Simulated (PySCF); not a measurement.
Species: C6H13S (charge -1).
SMILES with atom numbers: `[CH3:1][CH:2]([CH3:3])[C:4]([CH3:5])([CH3:6])[S-:7]` (hydrogens: H8, H9, H10 on C1; H11 on C2; H12, H13, H14 on C3; H15, H16, H17 on C5; H18, H19, H20 on C6)

Structure used (GFN2-xTB), in Å, numbered top down from 1:
```xyz
20
C6H13S angstrom
C     -1.6861    1.0015    0.3821
C     -0.7575   -0.2109    0.3951
C     -1.1167   -1.1467   -0.7620
C      0.7292    0.2181    0.4465
C      1.1404    1.0625   -0.7615
C      1.6351   -1.0159    0.5154
S      0.9922    1.1957    1.9657
H     -1.3233    1.7107    1.1247
H     -2.7081    0.7119    0.6319
H     -1.6937    1.4804   -0.5966
H     -0.9385   -0.7491    1.3350
H     -2.1778   -1.3982   -0.7158
H     -0.9252   -0.6683   -1.7214
H     -0.5487   -2.0734   -0.7156
H      1.0113    0.5232   -1.7054
H      0.5651    1.9848   -0.7944
H      2.1910    1.3322   -0.6595
H      2.6486   -0.6984    0.7564
H      1.6607   -1.5655   -0.4308
H      1.2970   -1.6838    1.3071
```

A PySCF run (density fitting, gas phase, GFN2-xTB geometry) gave HOMO 0.27 eV, LUMO 5.06 eV and E = -634.207 Eh.

Question: Which of these levels was it?
A. PBE0/pcSseg-1
B. PBE0/6-31++G**
C. PBE0/def2-SVP
D. WP04/pcSseg-1
E. HCTH407/pcSseg-1

Answer: A. It is PBE0/pcSseg-1. All candidates on this geometry:

```
                                                  level and settings                                   kind  basis functions  SCF cycles     E (Eh)  HOMO (eV)  LUMO (eV)
                                                    HCTH407/pcSseg-1                                    GGA              191          15  -634.7006       1.29       4.04
                                     PBE0/6-31++G**, start guess sap                          global hybrid              208          17  -634.2633      -0.16       2.67
                                                       WP04/pcSseg-1  global hybrid fitted to proton shifts              191          15  -644.8861      -0.58       3.61
PBE0/def2-SVP, damping 0.2 at the start, DIIS from the seventh cycle                          global hybrid              167          12  -633.9530       0.66       5.44
                                                       PBE0/pcSseg-1                          global hybrid              191          14  -634.2075       0.27       5.06
```

The nearest other candidate, by the summed differences of HOMO and LUMO, is PBE0/def2-SVP: its HOMO differs by +0.39 eV and its LUMO by +0.38 eV. Cycle counts include a coarse-grid stage where the run had one. All basis functions are spherical, in the Pople sets too. WP04 was designed for NMR shieldings or shifts; total energies of different functionals aren't comparable. The HOMO energy is positive at HCTH407/pcSseg-1, PBE0/def2-SVP and PBE0/pcSseg-1; such an orbital is held in place by the finite basis.

Time and hardware: 5 timed runs behind this (inputs of 20 atoms) took 23 to 48 s of wall time each (median 41 s), on one thread of Arm Neoverse V1. For example: WP04/pcSseg-1 NMR shielding, 28 s; PBE0/pcSseg-1 NMR shielding, 41 s; HCTH407/pcSseg-1 NMR shielding, 44 s; PBE0/6-31++G** NMR shielding, 48 s. Each time covers all that its run computed. The hosts were shared with other jobs.
